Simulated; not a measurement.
All-electron atom: the calcium ion Ca3+ in [Ne] 3s2 3p5.

All-electron calculation, Dirac Kohn-Sham, LDA (Slater exchange, Perdew-Wang correlation), spin-unpolarised, spherical densities, point nucleus; open shells are shared between the two j in proportion to 2j + 1; speed of light set to 116.481 atomic units (0.85 times the physical value, a model run). Program: a radial shooting solver on a logarithmic mesh with Libxc functionals.

Energy parts (eV):
part                      energy
total                 -18429.906
kinetic                18629.279
electron-nucleus      -43328.481
Hartree                 7179.076
exchange-correlation    -909.781

Orbitals (lengths in bohr, moments of r in powers of bohr; r(max) is where P^2 peaks):
orbital     occ.  eigenvalue (eV)      <r>   r(max)
1s1/2          2        -3982.293  0.07681  0.05019
2s1/2          2        -450.1821   0.3641   0.2998
2p1/2          2        -373.8660   0.3252   0.2441
2p3/2          4        -368.7426   0.3288   0.2469
3s1/2          2         -79.3428    1.123   0.9787
3p1/2    1.66667         -60.1129    1.199    1.017
3p3/2    3.33333         -59.5116    1.208    1.025

The highest occupied level is 3p3/2 at -59.512 eV. The density falls to 0.001 e/bohr^3 at r = 2.81 bohr.

Run time: the run behind this needed 0.08 s of wall time on one thread (processor not recorded).
